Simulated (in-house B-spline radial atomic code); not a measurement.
A calculation on Db⁴⁺: its settings, and results tabulated from the run. Level of theory: Dirac-Kohn-Sham LDA exchange-only, spherical fractional occupations, Fermi nucleus of rms radius 5.95995 fm; calculated with an all-electron radial atomic-structure program (B-spline basis).

Command:
```bash
python run_scf.py task.json out
```
Settings (nuclear radius in fm, mass in u):
```
Z                105
configuration    [Rn] 5f14 6d1
hamiltonian      dirac
method           lda,
spin_polarised   False
nucleus          fermi
rms_radius       5.95995
atomic_mass      268.12567
speed_of_light   137.035999084
```

Output (hartree, bohr):
```
 radial grid: 72 intervals, B-splines of order 8, outer radius 40.8511 bohr

 iter        energy (Eh)    residual
    1      -39678.406509    2.76e+00
    2      -39683.601525    2.99e-01
    3      -39685.721108    1.30e-01
    4      -39685.830330    4.26e-02
    5      -39685.835653    1.28e-02
    6      -39685.836752    1.12e-02
    7      -39685.840084    9.94e-04
    8      -39685.840095    1.52e-05
    9      -39685.840095    4.49e-06
   10      -39685.840095    6.22e-08

 total energy                    -39685.84009
 kinetic                           53066.5362
 electron-nucleus                -106488.6735
 Hartree                           14321.6894
 exchange-correlation               -585.3922

 first-order corrections (not in the total)
   Gaunt                            68.9069
   retardation                      -7.1129
   frequency dependence             -1.8791
   self-energy                      62.1057
   Uehling                         -19.4772
   Wichmann-Kroll                    1.1792
   recoil                            0.0421

 orbital      occ     eigenvalue          <r>       <r^2>       <1/r>       r_max    small
 1s1/2      2.000     -5916.5617    0.0110702 0.000176094      158.98    0.006226  1.75e-01
 2s1/2      2.000     -1166.8709    0.0454997  0.00253097     41.6417     0.03913  4.24e-02
 2p1/2      2.000     -1133.3810    0.0359342   0.0016747     41.8832     0.02655  4.28e-02
 2p3/2      4.000      -855.4355    0.0481041  0.00282556     26.6071     0.03735  3.38e-02
 3s1/2      2.000      -307.5613     0.119553   0.0165414     14.8392      0.1116  1.48e-02
 3p1/2      2.000      -291.5486     0.111154   0.0145834     14.8111      0.1022  1.48e-02
 3p3/2      4.000      -225.3540     0.132869   0.0205698     10.7414      0.1233  1.22e-02
 3d3/2      4.000      -200.1156     0.113636   0.0151665     10.6478     0.09368  1.21e-02
 3d5/2      6.000      -187.9216     0.119749    0.016714     9.95974     0.09903  1.15e-02
 4s1/2      2.000       -85.2738     0.257153    0.074881     6.35477      0.2472  5.65e-03
 4p1/2      2.000       -77.6394     0.253216   0.0732356     6.26259      0.2417  5.57e-03
 4p3/2      4.000       -59.2742     0.293925   0.0981792     4.86826      0.2811  4.53e-03
 4d3/2      4.000       -47.2605     0.286293   0.0944182     4.70117      0.2672  4.31e-03
 4d5/2      6.000       -44.1053     0.297594     0.10178     4.45653      0.2778  4.09e-03
 5s1/2      2.000       -21.5030     0.515921    0.298018     2.91644      0.4974  2.05e-03
 5p1/2      2.000       -18.2277     0.527944    0.313491     2.80897      0.5046  1.94e-03
 5p3/2      4.000       -13.2331     0.611945    0.420694     2.26554      0.5815  1.53e-03
 4f5/2      6.000       -28.2670     0.278218   0.0896643       4.232      0.2294  3.74e-03
 4f7/2      8.000       -27.3658     0.283543   0.0929743     4.14057      0.2339  3.65e-03
 5d3/2      4.000        -8.4455     0.659762    0.494357     2.05072      0.6088  1.30e-03
 5d5/2      6.000        -7.7184     0.687352    0.536483     1.94882      0.6321  1.21e-03
 6s1/2      2.000        -4.4576      1.11022     1.37521     1.23207       1.024  5.25e-04
 6p1/2      2.000        -3.4096       1.2106      1.6428      1.1149       1.094  4.39e-04
 6p3/2      4.000        -2.5506      1.45411     2.36745    0.890223       1.302  3.03e-04
 5f5/2      6.000        -2.3118     0.883474    0.927384      1.4899      0.7163  7.50e-04
 5f7/2      8.000        -2.1883     0.908509     0.98252     1.44716      0.7315  7.15e-04
 6d3/2      0.400        -1.4001      1.91793     4.16292    0.658907       1.643  1.66e-04
 6d5/2      0.600        -1.3316      2.00813     4.55707     0.62573       1.726  1.51e-04
```

Run time, properties included: 3.2 s on 1 thread of Intel(R) Xeon(R) 6975P-C, on a shared host.

For the Dirac Hamiltonian the kinetic term is c α·p + (β - 1)c².
